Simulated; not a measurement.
Species: Hs+. Configuration: [Rn] 5f14 6d5 7s2 (the NIST ground configuration).

Method: scalar-relativistic Kohn-Sham, r2SCAN, spin-polarised, spherical densities, finite nucleus; open shells are filled with parallel spins first (spin-orbit coupling, left out, can overturn this in heavy ions); meta-GGA in the generalised Kohn-Sham scheme; Fermi nuclear charge, rms radius 5.97 fm (estimated from 0.836 A^(1/3) + 0.57 fm); computed with a radial shooting solver on a logarithmic mesh with Libxc functionals.

Energy parts (hartree):
total: -42530.3435
kinetic: 54628.4234
electron-nucleus: -111822.7064
Hartree: 15299.8684
exchange-correlation: -635.9289

Orbitals (lengths in bohr, moments of r in powers of bohr; <r^-3> diverges for s and p1/2; r(max) is where P^2 peaks):
| orbital | occ. | eigenvalue (hartree) | r(max) | <r^2> | <r^-3> | <1/r> |
|---|---|---|---|---|---|---|
| 1s up | 1 | -6405.808 | 0.005801 | 0.0001598 | - | 170.6 |
| 1s down | 1 | -6405.808 | 0.005801 | 0.0001598 | - | 170.6 |
| 2s up | 1 | -1282.758 | 0.03681 | 0.002333 | - | 40.33 |
| 2s down | 1 | -1282.750 | 0.03681 | 0.002333 | - | 40.33 |
| 2p up | 3 | -988.3013 | 0.03346 | 0.002341 | 97510 | 29.85 |
| 2p down | 3 | -988.2944 | 0.03346 | 0.002341 | 97510 | 29.85 |
| 3s up | 1 | -341.0175 | 0.1059 | 0.01509 | - | 14.51 |
| 3s down | 1 | -341.0167 | 0.1059 | 0.01509 | - | 14.51 |
| 3p up | 3 | -261.8137 | 0.1132 | 0.01763 | 25300 | 11.66 |
| 3p down | 3 | -261.8127 | 0.1132 | 0.01763 | 25300 | 11.66 |
| 3d up | 5 | -209.7569 | 0.09364 | 0.01499 | 2336 | 10.55 |
| 3d down | 5 | -209.7527 | 0.09364 | 0.01499 | 2336 | 10.55 |
| 4s up | 1 | -95.77703 | 0.2348 | 0.06765 | - | 6.351 |
| 4s down | 1 | -95.77232 | 0.2348 | 0.06765 | - | 6.350 |
| 4p up | 3 | -70.05296 | 0.2595 | 0.08376 | 7230 | 5.277 |
| 4p down | 3 | -70.04984 | 0.2595 | 0.08376 | 7229 | 5.277 |
| 4d up | 5 | -50.13226 | 0.2621 | 0.09045 | 626.9 | 4.731 |
| 4d down | 5 | -50.12770 | 0.2621 | 0.09044 | 626.8 | 4.731 |
| 4f up | 7 | -31.09800 | 0.2222 | 0.08291 | 146.3 | 4.375 |
| 4f down | 7 | -31.09313 | 0.2223 | 0.08290 | 146.3 | 4.375 |
| 5s up | 1 | -24.04869 | 0.4718 | 0.2673 | - | 2.971 |
| 5s down | 1 | -24.03328 | 0.4718 | 0.2674 | - | 2.971 |
| 5p up | 3 | -15.65487 | 0.5351 | 0.3528 | 1971 | 2.469 |
| 5p down | 3 | -15.64271 | 0.5352 | 0.3530 | 1969 | 2.468 |
| 5d up | 5 | -8.53063 | 0.5902 | 0.4601 | 149.2 | 2.101 |
| 5d down | 5 | -8.52094 | 0.5904 | 0.4598 | 149.1 | 2.101 |
| 5f up | 7 | -1.97637 | 0.6686 | 0.7607 | 23.31 | 1.625 |
| 5f down | 7 | -1.95330 | 0.6683 | 0.7441 | 23.57 | 1.635 |
| 6s up | 1 | -4.28959 | 0.9572 | 1.191 | - | 1.310 |
| 6s down | 1 | -4.24067 | 0.9535 | 1.165 | - | 1.326 |
| 6p up | 3 | -2.18137 | 1.165 | 1.900 | 344.8 | 1.002 |
| 6p down | 3 | -2.06795 | 1.153 | 1.837 | 364.8 | 1.023 |
| 6d up | 5 | -0.57979 | 1.571 | 4.262 | 13.79 | 0.6646 |
| 6d down | 0 | -0.43191 | 1.556 | 4.730 | 13.43 | 0.6489 |
| 7s up | 1 | -0.62626 | 2.253 | 7.192 | - | 0.5029 |
| 7s down | 1 | -0.52183 | 2.365 | 8.368 | - | 0.4596 |

The highest occupied level is 7s down at -14.200 eV. The density falls to 0.001 e/bohr^3 at r = 4.29 bohr. For comparison, the ionisation energy in NIST's Atomic Spectra Database is 18.2 eV (semi-empirical). In exact Kohn-Sham theory the highest level is minus the ionisation energy, but local and semilocal functionals leave it too shallow, through self-interaction and a potential that decays too fast; potentials with the right tail come closer.

The run behind this took 0.44 s on one thread (processor not recorded).
